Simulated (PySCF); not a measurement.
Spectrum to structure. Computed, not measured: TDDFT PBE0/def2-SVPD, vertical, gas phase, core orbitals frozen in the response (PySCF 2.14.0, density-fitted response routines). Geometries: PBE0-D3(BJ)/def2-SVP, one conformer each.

```json
{"state": "S1", "E (eV)": "5.55", "λ (nm)": "223.3", "f": "0.455"}
{"state": "S2", "E (eV)": "6.05", "λ (nm)": "205.0", "f": "0.0022"}
{"state": "S3", "E (eV)": "6.51", "λ (nm)": "190.4", "f": "0.019"}
{"state": "S4", "E (eV)": "6.67", "λ (nm)": "186.0", "f": "0.0024"}
{"state": "S5", "E (eV)": "6.81", "λ (nm)": "182.1", "f": "0.081"}
{"state": "S6", "E (eV)": "7.02", "λ (nm)": "176.6", "f": "0.016"}
{"state": "S7", "E (eV)": "7.23", "λ (nm)": "171.5", "f": "0.011"}
{"state": "S8", "E (eV)": "7.36", "λ (nm)": "168.5", "f": "0.0016"}
{"state": "S9", "E (eV)": "7.41", "λ (nm)": "167.3", "f": "0.0049"}
{"state": "S10", "E (eV)": "7.52", "λ (nm)": "165.0", "f": "0.0068"}
```

Orbital energies (eV): HOMO-3 -9.80, HOMO-2 -9.22, HOMO-1 -8.63, HOMO -6.79, LUMO -1.05, LUMO+1 0.26, LUMO+2 0.85.

Task: Which candidate is it? All have the formula C5H8BFO2.
A. `C1[C@]2(C[C@]1(F)C2)B(O)O`
B. `F[C@@H]1COB(C2CC2)O1`
C. `C=C(/C=C\F)CB(O)O`
D. `F[C@@H]1C[C@H]1B1OCCO1`
E. `F[C@@H]1C[C@@H]1B1OCCO1`

Result: C. Its S1, at 5.55 eV, is the lowest among the candidates; the nearest of the others has S1 at 7.13 eV. S1 is HOMO→LUMO (96%). Löwdin shares by element: HOMO carbon 78% or more (atoms not listed hold the other 22%); LUMO carbon 78% or more (atoms not listed hold the other 22%). At the same level the other candidates give, for their lowest levels:
- `F[C@@H]1COB(C2CC2)O1`: 7.82 eV (f 0.051); 7.98 eV (f 0.010); 8.09 eV (f 0.286); 8.16 eV (f 0.004); 8.20 eV (f 0.007); T1 7.18 eV; HOMO -8.44, LUMO 0.40 eV
- `OB(O)[C@]12C[C@](F)(C1)C2`: 7.58 eV (f 0.004); 7.60 eV (f 0.003); 7.65 eV (f 0.081); 7.77 eV (f 0.004); 7.86 eV (f 0.008); T1 7.50 eV; HOMO -8.80, LUMO -0.48 eV
- `F[C@@H]1C[C@@H]1B1OCCO1`: 7.14 eV (f 0.000); 7.60 eV (f 0.005); 7.68 eV (f 0.040); 7.79 eV (f 0.059); 7.94 eV (f 0.002); T1 6.90 eV; HOMO -8.00, LUMO 0.40 eV
- `F[C@@H]1C[C@H]1B1OCCO1`: 7.13 eV (f 0.000); 7.48 eV (f 0.002); 7.71 eV (f 0.042); 7.76 eV (f 0.041); 7.81 eV (f 0.007); T1 6.97 eV; HOMO -8.15, LUMO 0.25 eV
Triplets come from the Tamm–Dancoff approximation.


Run times: 5 timed runs behind this (TDDFT PBE0/def2-SVPD; inputs of 17 atoms) needed 1.9 to 7.2 min of wall time each (median 5.7 min), on one thread of Arm Neoverse V1 or Arm Neoverse V2. The hosts were shared, so the times are rough.
